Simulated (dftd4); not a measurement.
CH4N, charge -1, singlet, geometry from GFN2-xTB (a state made from the parent by changing its charge); D4 for tpss in dftd4 4.2.0.

Input for dftd4:
```
$ dftd4 mol.xyz --func tpss --charge -1 --json dftd4.json --noedisp --grad

# file mol.xyz
6

C     -0.55009148     0.13763145     0.11693591
N      0.70591414    -0.29093378    -0.23103345
H     -0.83922377     0.17135556     1.26181893
H     -1.30757821    -0.53288115    -0.33122954
H     -0.89147856     1.21833411    -0.21627359
H      1.39743039     0.35393926     0.20130295
```

Output, abridged:

```
                    ____  _____ _____     ____  _  _
      -------------|  _ \|  ___|_   _|---|  _ \| || |------------
     |             | | | | |_    | | ___ | | | | || |_           |
     |             | |_| |  _|   | ||___|| |_| |__   _|          |
     |             |____/|_|     |_|     |____/   |_|            |
     |             ===================================           |
     |            E. Caldeweyher, S. Ehlert & S. Grimme          |
     |          Mulliken Center for Theoretical Chemistry        |
     |                    University of Bonn                     |
      -----------------------------------------------------------

Rational (Becke-Johnson) damping: tpss-D4-ATM
---------------------
  s6         1.0000
  s8         1.7660
  s9         1.0000
  a1         0.4282
  a2         4.5426
 alp        16.0000
--------------------

Dispersion energy:      -3.6449485174394E-03 Eh

Gradient norm:           4.6867385742927E-04 Eh/a0
--------------------------------------------------
     #    Z           dE/dx      dE/dy      dE/dz
--------------------------------------------------
     1    6 C    -3.304E-04  1.486E-04  1.170E-04
     2    7 N     1.966E-04 -2.573E-05 -2.518E-05
     3    1 H     2.992E-05 -1.127E-05 -1.075E-04
     4    1 H     7.485E-05  3.297E-05  2.071E-05
     5    1 H     3.455E-05 -1.041E-04  2.353E-05
     6    1 H    -5.567E-06 -4.047E-05 -2.847E-05
--------------------------------------------------

Virial:
--------------------------------------------------
      component           x          y          z
--------------------------------------------------
          x       3.004E-04 -1.839E-04 -1.506E-04
          y      -1.839E-04 -2.508E-04  2.371E-05
          z      -1.506E-04  2.371E-05 -2.530E-04
--------------------------------------------------

[Info] Dispersion results written to 'dftd4.txt'
[Info] JSON dump of results written to 'dftd4.json'
```
